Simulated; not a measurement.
`O[SiH](F)[SiH2][SiH3]` + HCl → `[SiH3][SiH2]Cl` + `O[SiH2]F` at 600 K and 1 bar (cleavage of the Si–Si bond).

Calculated with an electronic-structure code (gas phase, PBE0-D4/def2-TZVP geometries, no zero-point term in ΔE). CCSD(T)/CBS adds triple-zeta CCSD(T) − MP2 to the extrapolated MP2 energy (def2 sets, frozen cores). This one scheme is used for every species. Each species was taken in one conformer, which may not be the lowest.

```csv
species,CCSD(T)/CBS energy (Eh),H − E (kJ/mol),S (J/(mol·K))
`O[SiH](F)[SiH2][SiH3]`,-1046.52114,259.4,524.8
HCl,-460.38127,35.4,207.2
`[SiH3][SiH2]Cl`,-1040.97629,165.1,399.9
`O[SiH2]F`,-465.96250,127.7,331.5
```

H − E and S are ideal-gas, rigid-rotor, harmonic terms from PBE0-D4/def2-TZVP, for one conformer and one mirror image of each species. 1 Eh = 2625.50 kJ/mol, R = 8.31446 J/(mol·K).

By hand: ΔE, ΔH, ΔS and ΔG.

ΔE = (-1040.97629) + (-465.96250) − (-1046.52114) − (-460.38127) = -0.03638 Eh = -95.5 kJ/mol. Δ(H − E) = 165.1 + 127.7 − 259.4 − 35.4 = -2.0, so ΔH = -97.5 kJ/mol. ΔS = 399.9 + 331.5 − 524.8 − 207.2 = -0.6 J/(mol·K). ΔG = -97.5 − 600 × (-0.6)/1000 = -97.1 kJ/mol.

By hand: the equilibrium constant, and the temperature at which ΔG would vanish if ΔH and ΔS stayed fixed.

log₁₀ K = −ΔG/(RT ln 10) = 8.5. ΔG = 0 at ΔH/ΔS = 162500 K, far beyond where these terms or the molecules hold.

The number of gas molecules stays the same, so ΔS is small and ΔH decides. A doubt of 5 kJ/mol in ΔE shifts log₁₀ K by 0.4 here. Other conformers and mirror images would add mixing entropy, several J/(mol·K) or more a flexible species. Modes under 60 cm⁻¹, often nearly free rotors, make the harmonic entropy too high. These are equilibria of isolated gas molecules and say nothing of rates. Largest T1 diagnostic: 0.013 (customary marks: 0.02 for closed shells, 0.045 for open ones).

Wall times of runs on species here (2 to 12 atoms): PBE0-D4/def2-TZVP relaxation (4 runs), 0.65 to 57 s each; PBE0-D4/def2-TZVP vibrational analysis (4 runs), 1.5 s to 2.5 min each. They ran on 2 to 4 threads of Intel Xeon Platinum 8375C (where recorded). Some hosts were shared, so the times are rough. The program was a development build.
